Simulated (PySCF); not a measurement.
The PySCF input:
```python
from pyscf import gto, scf, dft

mol = gto.M(
    atom='''
Ge   -0.00000000   -0.00000000   -1.45814979
Te    0.00000000    0.00000000    0.89732295
''',
    basis='def2-sv(p)',
    ecp={'Te': 'def2-sv(p)'},
    verbose=4,
)

mf = dft.RKS(mol)
mf.xc = 'b3lyp'
mf.kernel()
```

Q: What does this run give for the HOMO-LUMO gap, total energy, nuclear repulsion energy, dipole moment, HOMO energy, number of basis functions?

A: 
- HOMO-LUMO gap = 4.04 eV
- total energy = -2344.9291 Eh
- nuclear repulsion energy = 172.5378 Eh
- dipole moment = 1.16 D
- HOMO energy = -6.76 eV
- number of basis functions = 58
